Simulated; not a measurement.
`BC1C=CN1` + `N#CO` → `BOC#N` + `C1=CNC1`  (ligand exchange at a B–C bond)

Program: an electronic-structure code. Geometries: PBE0-D4/def2-TZVP. ΔE: electronic, gas phase. CBS: MP2 limit from def2 TZ/QZ plus the TZ coupled-cluster correction, frozen cores. This one scheme is used for every species. Functionals use def2-TZVPP. B3LYP here is the variant with VWN-RPA as its local correlation; programs differ in this. HSE06 is defined as in plane-wave codes. Each species was taken in one conformer, which may not be the lowest.

| level | ΔE (kJ/mol) | difference from CCSD(T)/CBS |
| --- | --- | --- |
| LDA (SPW92) | -54.4 | 42.2 |
| PBE-D4 | -70.0 | 26.6 |
| revPBE-D4 | -71.4 | 25.2 |
| BLYP-D4 | -94.5 | 2.1 |
| r2SCAN-D4 | -78.8 | 17.8 |
| PBE0-D4 | -77.8 | 18.8 |
| B3LYP-D4 | -98.9 | -2.3 |
| r2SCANh-D4 | -80.9 | 15.7 |
| r2SCAN0-D4 | -84.0 | 12.6 |
| HSE06-D4 | -77.6 | 19.0 |
| BHLYP-D4 | -111.1 | -14.5 |
| CAM-B3LYP-D4 | -102.9 | -6.3 |
| ωB97M-V | -89.8 | 6.8 |
| PBE | -72.7 | 23.9 |
| revPBE | -78.8 | 17.8 |
| BLYP | -100.5 | -3.9 |
| r2SCAN | -79.5 | 17.1 |
| PBE0 | -80.1 | 16.5 |
| B3LYP | -103.3 | -6.7 |
| r2SCANh | -81.6 | 15.0 |
| r2SCAN0 | -84.8 | 11.8 |
| HSE06 | -79.7 | 16.9 |
| CAM-B3LYP | -105.2 | -8.6 |
| LC-ωPBE | -87.4 | 9.2 |
| RPA@PBE/def2-TZVPP | -97.8 | -1.2 |
| HF/def2-SVP | -140.6 | -44.0 |
| MP2/def2-SVP | -89.0 | 7.6 |
| CCSD/def2-SVP | -108.9 | -12.3 |
| CCSD(T)/def2-SVP | -101.2 | -4.6 |
| HF/def2-TZVPP | -143.7 | -47.1 |
| MP2/def2-TZVPP | -84.5 | 12.1 |
| SCS-MP2/def2-TZVPP | -100.1 | -3.5 |
| CCSD/def2-TZVPP | -105.7 | -9.1 |
| CCSD(T)/def2-TZVPP | -96.7 | -0.1 |
| HF/def2-QZVPP | -144.8 | -48.2 |
| MP2/def2-QZVPP | -84.8 | 11.8 |
| SCS-MP2/def2-QZVPP | -100.5 | -3.9 |
| HF/CBS(def2) | -145.0 | -48.4 |
| MP2/CBS(def2) | -84.4 | 12.2 |
| CCSD/CBS(def2) | -105.6 | -9.0 |
| CCSD(T)/CBS | -96.6 | 0 |

Largest T1 diagnostic among the species: 0.016.

Leaving LDA and LC-ωPBE aside and taking each functional with its dispersion term where it has one, the values spread over 41.1 kJ/mol, from BHLYP-D4 to PBE-D4. LDA lies +18.3 kJ/mol from PBE without D4. In def2-TZVPP, CCSD(T) changes the Hartree–Fock value by +47.0 kJ/mol (the triples alone add +9.1 kJ/mol) and MP2 changes it by +59.2 kJ/mol. From r2SCAN to r2SCAN0 (25 % exact exchange), in def2-TZVPP and without D4, ΔE moves by −5.3 kJ/mol.

CCSD(T)/CBS has its own doubt, a few kJ/mol and more with outer-core shells, so smaller differences from it don't rank the levels.

Wall-clock times of runs on species here (4 to 11 atoms): revPBE-D4/def2-TZVPP single point (4 runs), 1.2 to 3.1 s each on 2 threads; PBE-D4/def2-TZVPP single point (4 runs), 1.5 to 4 s each on 2 threads; CCSD(T)/def2-SVP single point (4 runs), 1.3 to 5.5 s each on 2 threads; r2SCAN-D4/def2-TZVPP single point (4 runs), 3 to 8 s each on 2 threads; CCSD(T)/def2-QZVPP single point, 18 s on one NVIDIA H100 GPU, with 2 threads; PBE0-D4/def2-TZVP vibrational analysis (4 runs), 22 s to 2.8 min each on 2 threads. They ran on various AMD EPYC, Arm Neoverse and Intel Xeon processors. The hosts and some GPUs were shared, so the times are rough. The program was a development build.
